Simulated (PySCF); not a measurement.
Trend along the halogens: MB molecules

PBE0 with double-zeta basis sets in PySCF, for the lowest determinant that a PBE0 search found; no spin–orbit coupling. De refers to high-spin ground-configuration atoms. A positive dipole means M(−)B(+).

```csv
M,basis,state (unpaired electrons),Re (Å),ωe (cm⁻¹),De (eV),μ (D)
F,x2c-SVPall,singlet (closed shell),1.263,1427,7.85,-1.20
Cl,def2-SVP,singlet (closed shell),1.719,860,5.38,-1.77
Br,cc-pVDZ/cc-pVDZ-PP,singlet (closed shell),1.907,691,4.53,-1.33
I,x2c-SVPall,singlet (closed shell),2.127,597,3.81,-1.62
At,def2-SVP,singlet (closed shell),2.232,549,3.44,-1.51
```

(1) By what factor does the bond length vary along the series?

The rows differ in basis set, which adds steps of its own.

Down a group the atoms grow and get heavier, so bonds lengthen and wavenumbers fall; this series shows no clear exception.

These are scalar-relativistic numbers at best; spin–orbit coupling would shift them, the dissociation energy most.

Results:

(1) At PBE0 it runs from 1.263 Å (BF) to 2.232 Å (BAt), a factor of 1.77.
